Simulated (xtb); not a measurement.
xtb input (GFN2-xTB):

```bash
xtb mol.xyz --gfn 2 --ohess tight --chrg -1 --uhf 1
```
mol.xyz:
```
4

Sb     0.00231328     0.03086092     0.91191625
F     -1.24697751    -0.90832235    -0.26284463
F     -0.15864116     1.54152295    -0.25858820
F      1.43110141    -0.62308668    -0.26135262
```

End of the output:

```
optimized geometry written to: xtbopt.xyz

           -------------------------------------------------
          | TOTAL ENERGY              -16.780205455874 Eh   |
          | TOTAL ENTHALPY            -16.770178815239 Eh   |
          | TOTAL FREE ENERGY         -16.808577673292 Eh   |
          | GRADIENT NORM               0.000036848360 Eh/α |
          | HOMO-LUMO GAP               2.214611296044 eV   |
           -------------------------------------------------

------------------------------------------------------------------------
------------------------------------------------------------------------
 total:
 SCF:
 ANC optimizer:
 analytical hessian:
```
